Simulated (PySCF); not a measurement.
# Two-component Hartree-Fock for Rf(100+) (rutherfordium, charge +100)

Start: [He] 2s2. Calculated with PySCF 2.14 in an uncontracted even-tempered set (16 s from 28 bohr⁻², ratio 2.6; 14 p from 37 bohr⁻², ratio 2.6; 7 d from 38 bohr⁻², ratio 2.8; 4 f from 700 bohr⁻², ratio 2.8): generalised Hartree-Fock with the X2C-1e Hamiltonian and a Gaussian nucleus; spin-orbit coupling (SO) screened by Boettger's factors.

| spinor shell | electrons | ε, screened SO (eV) | weight of nominal j (screened SO) | rms radius, screened SO (bohr) |
| --- | --- | --- | --- | --- |
| 1s1/2 | 2 | -173310.5 | 1.000 | 0.0124 |
| 2s1/2 | 2 | -44375.7 | 1.000 | 0.0491 |

| quantity | screened SO |
| --- | --- |
| E (hartree) | -16234.72882 |
| M_J | 0 |
| ⟨J²⟩ | 0.000 |
| ⟨L²⟩ | 0.000 |
| ⟨S²⟩ | 0.000 |

Breit and QED terms are absent; they matter most for the inner s and p1/2 levels.

Densities and radii are taken from the X2C orbitals without a picture-change correction, which distorts them close to the nucleus.
